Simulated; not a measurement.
Excited configurations of the hassium ion Hs5+: one electron is placed in a higher orbital outside [Rn] 5f14 6d2. The ground configuration is [Rn] 5f14 6d3. Calculated with a radial shooting solver on a logarithmic mesh with Libxc functionals: scalar-relativistic Kohn-Sham, BLYP, spin-unpolarised, spherical densities, point nucleus. Excitation = E - E(ground); binding = E(ion) - E, where the ion is the core of charge +6; n* = 6/sqrt(2 binding) in atomic units, and the quantum defect is n - n*.

outer orbital  excitation (eV)  binding (eV)     n*  quantum defect  eigenvalue (eV)  <r> (bohr)
6f                      30.474        32.597  3.876           2.124          -28.628       2.811
7s                       3.206        59.865  2.860           4.140          -54.822       2.194
7p                      17.944        45.126  3.295           3.705          -41.097       2.709
7d                      31.344        31.726  3.929           3.071          -28.767       3.519
7f                      42.429        20.641  4.871           2.129          -18.775       5.084

The Delta-SCF ionisation energy is 63.071 eV (NIST Atomic Spectra Database: 64.0 eV, semi-empirical). Self-interaction in the functional shifts the binding energies and quantum defects, so they are the method's values and not measured ones. Spin polarisation and multiplet splitting are left out, so open shells lie too high by an amount that depends on their filling. Spin-orbit splitting is averaged out at the scalar-relativistic level.

Beside tabulated values, note that spin-unpolarised runs miss the spin-polarisation part of the exchange energy of open shells, and scalar-relativistic runs lack spin-orbit coupling.

Time and hardware: 7 timed runs behind this took 0.22 to 0.26 s of wall time each (median 0.24 s), on one thread (processor not recorded).
